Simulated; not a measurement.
Reaction (redistribution): `B[SiH](C)[SiH3]` + `C#[C][GaH][CH3]` → `B[SiH](C)C#C` + `[CH3][GaH][SiH3]`

Computed with an electronic-structure code on PBE0-D4/def2-TZVP structures; ΔE is electronic, products minus reactants. CCSD(T)/CBS is the MP2 limit (def2-TZVPP, def2-QZVPP) plus CCSD(T) − MP2 in def2-TZVPP, frozen cores. Functionals use def2-TZVPP. B3LYP here is the variant with VWN-RPA as its local correlation; programs differ in this. For Ga outer-core shells are correlated without core-valence functions, which leaves a few kJ/mol of doubt a bond. Scalar relativity is left out up to krypton.

`B[SiH](C)[SiH3]`:

Z-matrix (Å, degrees):
```
Si
C 1 1.882
Si 1 2.360 2 109.4
B 1 1.986 2 116.9 3 -112.8
H 1 1.493 2 110.5 3 115.7
H 2 1.092 1 110.5 3 61.8
H 2 1.092 1 111.2 3 -58.5
H 2 1.092 1 110.7 3 -178.6
H 3 1.489 1 110.9 2 -63.3
H 3 1.490 1 109.6 2 55.8
H 3 1.487 1 111.4 2 175.9
H 4 1.196 1 120.8 2 -161.1
H 4 1.197 1 121.4 2 25.7
```

`C#[C][GaH][CH3]`:

```xyz
9

C    -0.102    0.898    2.583
C    -0.329    0.699    1.411
Ga   -0.673    0.366   -0.454
C     0.536   -0.856   -1.390
H     0.096    1.077    3.615
H    -1.895    1.102   -1.095
H     0.595   -1.805   -0.852
H     0.227   -1.047   -2.417
H     1.545   -0.433   -1.401
```

`B[SiH](C)C#C`:

```xyz
12

B     0.752    1.919    0.194
Si   -0.149    0.143    0.464
C     1.030   -1.311    0.534
C    -1.429   -0.181   -0.806
C    -2.249   -0.390   -1.667
H     1.794    2.149    0.738
H     0.263    2.796   -0.455
H    -0.854    0.276    1.778
H     0.489   -2.235    0.747
H     1.777   -1.156    1.316
H     1.551   -1.435   -0.418
H    -2.976   -0.575   -2.423
```

`[CH3][GaH][SiH3]`:

Z-matrix (Å, degrees):
```
C
Ga 1 1.971
H 1 1.094 2 109.2
H 1 1.090 2 113.1 3 120.9
H 1 1.093 2 110.1 3 -116.9
Si 2 2.419 1 120.8 3 -114.8
H 2 1.578 1 118.1 3 64.8
H 6 1.492 2 110.2 1 -59.4
H 6 1.492 2 110.2 1 58.1
H 6 1.489 2 114.2 1 179.3
```

```json
{"level": "B3LYP-D4", "ΔE (kJ/mol)": "-3.9"}
{"level": "B2PLYP", "ΔE (kJ/mol)": "-2.9"}
{"level": "PBE", "ΔE (kJ/mol)": "0.4"}
{"level": "MP2/def2-TZVPP", "ΔE (kJ/mol)": "1.7"}
{"level": "SCS-MP2/def2-TZVPP", "ΔE (kJ/mol)": "-0.7"}
{"level": "HF/def2-QZVPP", "ΔE (kJ/mol)": "-8.0"}
{"level": "HF/CBS(def2)", "ΔE (kJ/mol)": "-8.1"}
{"level": "CCSD/CBS(def2)", "ΔE (kJ/mol)": "-2.9"}
```

What does CCSD(T)/CBS give? (Best estimate.)

Computed: -0.6 kJ/mol. The listed levels differ from it by -3.3, -2.3, 1.0, 2.3, -0.1, -7.4, -7.5, -2.3 kJ/mol.

Largest T1 diagnostic among the species: 0.013.

In def2-TZVPP, CCSD(T) changes the Hartree–Fock value by +9.8 kJ/mol (the triples alone add +2.2 kJ/mol) and MP2 changes it by +9.5 kJ/mol.

CCSD(T)/CBS has its own doubt, a few kJ/mol and more with outer-core shells, so smaller differences from it don't rank the levels.

Wall times of runs on species here (9 to 13 atoms): PBE0-D4/def2-TZVPP single point (4 runs), 2.1 to 4.9 s each; B3LYP-D4/def2-TZVPP single point (4 runs), 3.5 to 7 s each; MP2/def2-QZVPP single point (4 runs), 15 to 31 s each; PBE0-D4/def2-TZVP relaxation (4 runs), 23 to 67 s each; CCSD(T)/def2-TZVPP single point (4 runs), 74 s to 2.3 min each; PBE0-D4/def2-TZVP vibrational analysis (3 runs), 1.7 to 2.6 min each. They ran on 2 to 4 threads of Arm Neoverse V1 (where recorded). Some hosts were shared, and the program was a development build.
